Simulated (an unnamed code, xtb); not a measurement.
GFN2-xTB against PBE0-D3(BJ) for C3H4Cl, multiplicity 2. Each level is taken at its own relaxed geometries (xtb for GFN2-xTB; the unnamed code for the rest; where no basis is named, def2-TZVP; DFT functionals carry a dispersion term only where D3 is named).

The structure compared is the lowest at PBE0-D3(BJ) among those that both levels reach and that pass the checks made (modes over 15 cm⁻¹, clear bonding, no singlet with degenerate open orbitals and, where defined, T1 under 0.022 for singlets or 0.03 for open shells and <S²> within 0.1 of the pure value). Its geometry at PBE0-D3(BJ):

```xyz
8

Cl     0.2352     2.0099     0.6624
C      1.1882    -0.3565    -0.1297
C     -1.2415    -0.1032    -0.0378
C      0.0430     0.3656     0.1146
H      1.1050    -1.3806    -0.4709
H      2.1699     0.0714     0.0101
H     -1.3967    -1.1197    -0.3764
H     -2.1007     0.5167     0.1716
```
Charge 0, spin multiplicity 2.

| quantity | GFN2-xTB | PBE0-D3(BJ) | GFN2-xTB − PBE0-D3(BJ) |
|---|---|---|---|
| C/C=[C]/Cl (Cs) above [CH2]C(=C)Cl (C2v) (kcal/mol) | 15.9 | 20.8 | -4.9 |
| Cl[C]1CC1 (Cs) above [CH2]C(=C)Cl (C2v) (kcal/mol) | 13.8 | 22.3 | -8.5 |
| mean Cl–C bond (Å) | 1.745 | 1.744 | +0.001 |
| mean C–C bond (Å) | 1.372 | 1.376 | -0.004 |
| mean C–H bond (Å) | 1.074 | 1.081 | -0.008 |
| highest mode (cm⁻¹) | 3176 | 3291 | -115 |
| harmonic zero-point energy (kcal/mol) | 34.77 | 35.81 | -1.04 |

Energy differences are electronic, without zero-point terms. The ab initio and DFT runs are unrestricted. Only some starts were tried; other isomers or loose complexes may lie lower. Modes are matched by rank, not by symmetry. 

PBE0-D3(BJ) is itself an approximate functional, so these are differences between two approximations. Differences are taken before rounding.
Like structures have the same bonds, angles within 12° and torsions within 30°; open shells and d-metal species must also agree within 0.045 Å and 12 % in the top mode, and such a diatomic may not be both longer by over 0.015 Å and stiffer by over 3 % at one level, to screen out the grossest mismatches of electronic state.
GFN2-xTB: This xTB method has no spin polarisation; the multiplicity only sets the occupations.
Bonds are judged by distance (1.2 times the sum of covalent radii, 1.32 for bridging hydrogen, 1.5 where pieces are held stiffly; atoms across a flat four-ring of two O, N, S or halogen bridges, and doubly bridged s-block atoms, are not joined).
